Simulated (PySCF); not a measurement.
PySCF input (CCSD(T)/cc-pVDZ):

```python
from pyscf import gto, scf, mp, cc as ccmod

mol = gto.M(
    atom='''
    S     0.06884914   -0.00016779    0.00091141
    H    -1.27690035    0.00311193   -0.01690334
    H     0.04728824    1.48098897    0.01190052
    H     0.04036881   -1.48120260   -0.01074014
    H     0.02419628   -0.01138032    1.48155026
    H     0.06346077    0.01116670   -1.48038987
    ''',
    basis='cc-pvdz',
    charge=0,
    spin=1,
    verbose=4,
)

mf = scf.UHF(mol)
mf.conv_tol = 1e-10
mf.max_cycle = 100
mf.kernel()
mo, _, stable, _ = mf.stability(return_status=True)
if not stable:
    mf.kernel(mf.make_rdm1(mo, mf.mo_occ))
mp2 = mp.MP2(mf, frozen=5).run()
cc = ccmod.CCSD(mf, frozen=5)
cc.max_cycle = 100
cc.kernel()
et = cc.ccsd_t()
print(f'E(CCSD(T)) = {cc.e_tot + et:.9f}')
```

Output:

```
PySCF version 2.14.0

[INPUT] verbose = 4
[INPUT] num. atoms = 6
[INPUT] num. electrons = 21
[INPUT] charge = 0
[INPUT] spin (= nelec alpha-beta = 2S) = 1
[INPUT] symmetry False subgroup None
[INPUT] Mole.unit = angstrom
[INPUT] Symbol           X                Y                Z      unit          X                Y                Z       unit  Magmom
[INPUT]  1 S      0.068849140000  -0.000167790000   0.000911410000 AA    0.130106018512  -0.000317077146   0.001722315287 Bohr   0.0
[INPUT]  2 H     -1.276900350000   0.003111930000  -0.016903340000 AA   -2.412991949861   0.005880695419  -0.031942683190 Bohr   0.0
[INPUT]  3 H      0.047288240000   1.480988970000   0.011900520000 AA    0.089361822513   2.798663546802   0.022488723540 Bohr   0.0
[INPUT]  4 H      0.040368810000  -1.481202600000  -0.010740140000 AA    0.076285994875  -2.799067248994  -0.020295923139 Bohr   0.0
[INPUT]  5 H      0.024196280000  -0.011380320000   1.481550260000 AA    0.045724342433  -0.021505688010   2.799724231178 Bohr   0.0
[INPUT]  6 H      0.063460770000   0.011166700000  -1.480389870000 AA    0.119923474954   0.021102004715  -2.797531411880 Bohr   0.0

nuclear repulsion = 31.5877866854009
number of shells = 20
number of NR pGTOs = 76
number of NR cGTOs = 43
basis = cc-pvdz
ecp = {}

******** <class 'pyscf.scf.uhf.UHF'> ********
method = UHF
initial guess = minao
damping factor = 0
level_shift factor = 0
DIIS = <class 'pyscf.scf.diis.CDIIS'>
diis_start_cycle = 1
diis_space = 8
diis_damp = 0
SCF conv_tol = 1e-10
SCF conv_tol_grad = None
SCF max_cycles = 100
direct_scf = True
direct_scf_tol = 1e-13
number electrons alpha = 11  beta = 10
Set gradient conv threshold to 1e-05
init E= -400.249372417078
  alpha nocc = 11  HOMO = -0.0630859104344101  LUMO = 0.088764159700307
  beta  nocc = 10  HOMO = -0.183695562313906  LUMO = -0.0630859104344101

WARN: HOMO -0.0630859104344101 >= LUMO -0.0630859104344101

cycle= 1 E= -400.124319049897  delta_E= 0.125  |g|= 0.193  |ddm|= 2.03
  alpha nocc = 11  HOMO = -0.268115674095393  LUMO = 0.0966250491396772
  beta  nocc = 10  HOMO = -0.331910215505742  LUMO = 0.0287287788963537
  HOMO = -0.268115674095  LUMO = 0.0287287788964  gap/eV = 8.07755
cycle= 2 E= -400.155478541654  delta_E= -0.0312  |g|= 0.0684  |ddm|= 0.497
  alpha nocc = 11  HOMO = -0.252922927962551  LUMO = 0.131568545167243
  beta  nocc = 10  HOMO = -0.307974591459728  LUMO = 0.0596145064292588
  HOMO = -0.252922927963  LUMO = 0.0596145064293  gap/eV = 8.50458
cycle= 3 E= -400.159967860083  delta_E= -0.00449  |g|= 0.0294  |ddm|= 0.0977
  alpha nocc = 11  HOMO = -0.264012812206373  LUMO = 0.13502505252917
  beta  nocc = 10  HOMO = -0.309778477103702  LUMO = 0.063123586123933
  HOMO = -0.264012812206  LUMO = 0.0631235861239  gap/eV = 8.90183
cycle= 4 E= -400.161633455284  delta_E= -0.00167  |g|= 0.0119  |ddm|= 0.127
  alpha nocc = 11  HOMO = -0.266382084063503  LUMO = 0.136505758872974
  beta  nocc = 10  HOMO = -0.307693852443468  LUMO = 0.0667929141811272
  HOMO = -0.266382084064  LUMO = 0.0667929141811  gap/eV = 9.06615
cycle= 5 E= -400.162034667727  delta_E= -0.000401  |g|= 0.00445  |ddm|= 0.076
  alpha nocc = 11  HOMO = -0.268089209924737  LUMO = 0.137753518314959
  beta  nocc = 10  HOMO = -0.307429603481586  LUMO = 0.0674185429936127
  HOMO = -0.268089209925  LUMO = 0.0674185429936  gap/eV = 9.12963
cycle= 6 E= -400.162107019489  delta_E= -7.24e-05  |g|= 0.00143  |ddm|= 0.0423
  alpha nocc = 11  HOMO = -0.267965931389767  LUMO = 0.138324131220265
  beta  nocc = 10  HOMO = -0.307437986525574  LUMO = 0.0675589026042527
  HOMO = -0.26796593139  LUMO = 0.0675589026043  gap/eV = 9.13010
cycle= 7 E= -400.162115313037  delta_E= -8.29e-06  |g|= 0.000685  |ddm|= 0.0138
  alpha nocc = 11  HOMO = -0.267940960246581  LUMO = 0.138606434605703
  beta  nocc = 10  HOMO = -0.307542318554953  LUMO = 0.0675261456939769
  HOMO = -0.267940960247  LUMO = 0.067526145694  gap/eV = 9.12852
cycle= 8 E= -400.162117506014  delta_E= -2.19e-06  |g|= 0.000224  |ddm|= 0.0087
  alpha nocc = 11  HOMO = -0.267921070847219  LUMO = 0.138701498843314
  beta  nocc = 10  HOMO = -0.307604477572725  LUMO = 0.0675094842834976
  HOMO = -0.267921070847  LUMO = 0.0675094842835  gap/eV = 9.12753
cycle= 9 E= -400.162117677706  delta_E= -1.72e-07  |g|= 6.44e-05  |ddm|= 0.00229
  alpha nocc = 11  HOMO = -0.26793320178938  LUMO = 0.13870412910609
  beta  nocc = 10  HOMO = -0.307601499960432  LUMO = 0.0675146754849649
  HOMO = -0.267933201789  LUMO = 0.067514675485  gap/eV = 9.12800
cycle= 10 E= -400.162117686906  delta_E= -9.2e-09  |g|= 2.21e-05  |ddm|= 0.000228
  alpha nocc = 11  HOMO = -0.267930495538371  LUMO = 0.138703133768518
  beta  nocc = 10  HOMO = -0.307600286168662  LUMO = 0.0675133981710747
  HOMO = -0.267930495538  LUMO = 0.0675133981711  gap/eV = 9.12789
cycle= 11 E= -400.162117688072  delta_E= -1.17e-09  |g|= 9.35e-06  |ddm|= 6.61e-05
  alpha nocc = 11  HOMO = -0.267931467096798  LUMO = 0.138703639039676
  beta  nocc = 10  HOMO = -0.307599568871431  LUMO = 0.0675129542978379
  HOMO = -0.267931467097  LUMO = 0.0675129542978  gap/eV = 9.12791
cycle= 12 E= -400.162117688322  delta_E= -2.5e-10  |g|= 2.04e-06  |ddm|= 4.33e-05
  alpha nocc = 11  HOMO = -0.267931344290546  LUMO = 0.138704313997017
  beta  nocc = 10  HOMO = -0.307599177691511  LUMO = 0.0675128698931058
  HOMO = -0.267931344291  LUMO = 0.0675128698931  gap/eV = 9.12790
cycle= 13 E= -400.162117688333  delta_E= -1.1e-11  |g|= 6.65e-07  |ddm|= 1.66e-05
  alpha nocc = 11  HOMO = -0.267931292758889  LUMO = 0.138704314653129
  beta  nocc = 10  HOMO = -0.307599011128988  LUMO = 0.0675129217516428
  HOMO = -0.267931292759  LUMO = 0.0675129217516  gap/eV = 9.12790
Extra cycle  E= -400.162117688334  delta_E= -2.27e-13  |g|= 3.49e-07  |ddm|= 1.51e-06
converged SCF energy = -400.162117688334  <S^2> = 0.76901782  2S+1 = 2.0189283
uhf_internal: lowest eigs of H = [0.14211948 0.25951812 0.26663747]
<class 'pyscf.scf.uhf.UHF'> wavefunction is stable in the internal stability analysis

******** <class 'pyscf.mp.ump2.UMP2'> ********
nocc = (np.int64(6), np.int64(5)), nmo = (38, 38)
frozen orbitals 5
E(UMP2) = -400.359323980884  E_corr = -0.197206292550198
E(SCS-UMP2) = -400.367167511105  E_corr = -0.205049822770975
E_corr(same-spin) = -0.0364589172568405
E_corr(oppo-spin) = -0.160747375293357

******** <class 'pyscf.cc.uccsd.UCCSD'> ********
CC2 = 0
CCSD nocc = (np.int64(6), np.int64(5)), nmo = (38, 38)
frozen orbitals 5
max_cycle = 100
direct = 0
conv_tol = 1e-07
conv_tol_normt = 1e-06
diis_space = 6
diis_start_cycle = 0
diis_start_energy_diff = 1e+09
Init t2, MP2 energy = -0.197206292740381
Init E_corr(UCCSD) = -0.197206292740509
cycle = 1  E_corr(UCCSD) = -0.222761389154934  dE = -0.0255550964  norm(t1,t2) = 0.0632659
cycle = 2  E_corr(UCCSD) = -0.22965315063332  dE = -0.00689176148  norm(t1,t2) = 0.0243082
cycle = 3  E_corr(UCCSD) = -0.233457191715101  dE = -0.00380404108  norm(t1,t2) = 0.0119408
cycle = 4  E_corr(UCCSD) = -0.233369541846377  dE = 8.76498687e-05  norm(t1,t2) = 0.00338232
cycle = 5  E_corr(UCCSD) = -0.233310524739945  dE = 5.90171064e-05  norm(t1,t2) = 0.00186864
cycle = 6  E_corr(UCCSD) = -0.233361358798533  dE = -5.08340586e-05  norm(t1,t2) = 0.00107756
cycle = 7  E_corr(UCCSD) = -0.233349896599713  dE = 1.14621988e-05  norm(t1,t2) = 0.00036902
cycle = 8  E_corr(UCCSD) = -0.233350539730527  dE = -6.43130815e-07  norm(t1,t2) = 9.57337e-05
cycle = 9  E_corr(UCCSD) = -0.233351226862705  dE = -6.87132178e-07  norm(t1,t2) = 3.54163e-05
cycle = 10  E_corr(UCCSD) = -0.233350756109809  dE = 4.70752897e-07  norm(t1,t2) = 1.21951e-05
cycle = 11  E_corr(UCCSD) = -0.233350526487389  dE = 2.29622419e-07  norm(t1,t2) = 2.9136e-06
cycle = 12  E_corr(UCCSD) = -0.233350527706283  dE = -1.21889399e-09  norm(t1,t2) = 7.34387e-07
UCCSD converged
E(UCCSD) = -400.3954682160398  E_corr = -0.2333505277062832
UCCSD(T) correction = -0.00631417762678721
E(CCSD(T)) = -400.401782394
```
